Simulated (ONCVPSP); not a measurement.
# plutonium: excitation energies, all-electron against ONCV

- Element: plutonium
- Generator: ONCVPSP 4.0.1
- Type: optimised norm-conserving Vanderbilt (ONCV)
- Functional: PBE
- Relativity: scalar-relativistic
- Frozen core: [Xe] 4f14 5d10
- Valence charge: 16
- Reference configuration: 5f5 6s2 6p6 6d1 7s2
- Partial waves: 6s+7s: rc 2.30 bohr, ncon 4, nbas 8, qcut 4.2 1/bohr, 2 projectors; 6p: rc 1.85 bohr, ncon 4, nbas 7, qcut 5.2 1/bohr, 3 projectors, debl 2.3 Ha; 6d: rc 2.90 bohr, ncon 3, nbas 7, qcut 3.9 1/bohr, 2 projectors, debl 2.8 Ha; 5f: rc 1.15 bohr, ncon 4, nbas 7, qcut 9.1 1/bohr, 3 projectors, debl 0.6 Ha
- Local potential: polynomial inside 0.95 bohr (lpopt 5, dvloc0 4 Ha)
- Core correction: none

Energies are relative to the spin-unpolarised reference configuration 5f5 6s2 6p6 6d1 7s2; without spin polarisation the order of configurations can differ from experiment.

```tsv
valence configuration	charge	ΔE all-electron (eV)	error AE − PS (meV)
5f6 6s2 6p6 6d0 7s1	+1	4.501	-63
5f6 6s2 6p6 6d0 7s0	+2	16.221	-48
```

(1) What are ΔE and the potential's error for 5f6 6s2 6p6 6d0 7s0 7p1?

(2) What are ΔE and the potential's error for 5f6 6s2 6p6 6d0 7s2?

Levels in the configuration 5f6 6s2 6p6 6d0 7s0 7p1:

| level | all-electron (eV) | pseudo (eV) |
| --- | --- | --- |
| 5f | -9.536 | -9.533 |
| 6s | -56.700 | -56.428 |
| 6p | -30.045 | -30.059 |
| 7p | -5.861 | -5.861 |

Note: ghosts flagged at negative energy: s at -300.6 eV, f at -1210.0 eV; GHOST(+) flagged for p at 4.9 eV, d at 42.1 eV. A true bound ghost makes a file unfit for plane-wave use.

Answers

(1) ΔE = 8.405 eV all-electron; the error (AE − PS) is -42 meV.

(2) ΔE = -1.828 eV all-electron; the error (AE − PS) is -69 meV.

Cost: the ONCVPSP run behind this took 7.5 s on one thread (processor not recorded).
